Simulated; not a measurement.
Values are calculated unless marked as measured or tabulated.
Effect of the nuclear size on the hassium ion Hs+, [Rn] 5f14 6d5 7s2. Code: a radial shooting solver on a logarithmic mesh with Libxc functionals. Model: Dirac Kohn-Sham, relativistic LDA (MacDonald-Vosko exchange, VWN5 correlation), spin-unpolarised, spherical densities, finite nucleus; open shells fill j = l - 1/2 first; Fermi nuclear charge, rms radius 5.97 fm. The rms radius is varied about that value; shifts are against it.

| rms radius (fm) | total energy shift (eV) | density at nucleus (e/bohr^3) | 1s1/2 shift (meV) | 2s1/2 shift (meV) | 6s1/2 shift (meV) | 6p1/2 shift (meV) | 7s1/2 shift (meV) | 6d5/2 shift (meV) | 7p1/2 (empty) shift (meV) |
|---|---|---|---|---|---|---|---|---|---|
| 5 | -528 | 2.791e+07 | -191000 | -38700 | -168 | -12.9 | -17.9 | 8.34 | 1.67 |
| 5.5072 | -253 | 2.574e+07 | -91400 | -18500 | -80.6 | -6.20 | -8.58 | 4.00 | 0.795 |
| 5.9666 | 0 | 2.406e+07 | 0.000 | 0.000 | 0.000 | 0.000 | 0.000 | 0.000 | 0.000 |
| 6.5454 | 324 | 2.226e+07 | 117000 | 23600 | 103 | 7.99 | 10.9 | -5.11 | -1.01 |
| 7.4165 | 819 | 2.003e+07 | 296000 | 59800 | 260 | 20.4 | 27.7 | -12.9 | -2.54 |

Slopes of the eigenvalues against <r^2> in GHz/fm^2, as finite differences over the two radii next to the reference (eigenvalue slopes, not the field-shift constants of lines): 1s1/2 4030000, 2s1/2 814000, 6s1/2 3550, 6p1/2 274, 7s1/2 377, 6d5/2 -176, 7p1/2 (empty) -34.9.

Cost: 5 timed runs behind this took 0.19 to 0.21 s of wall time each (median 0.2 s), on one thread (processor not recorded).
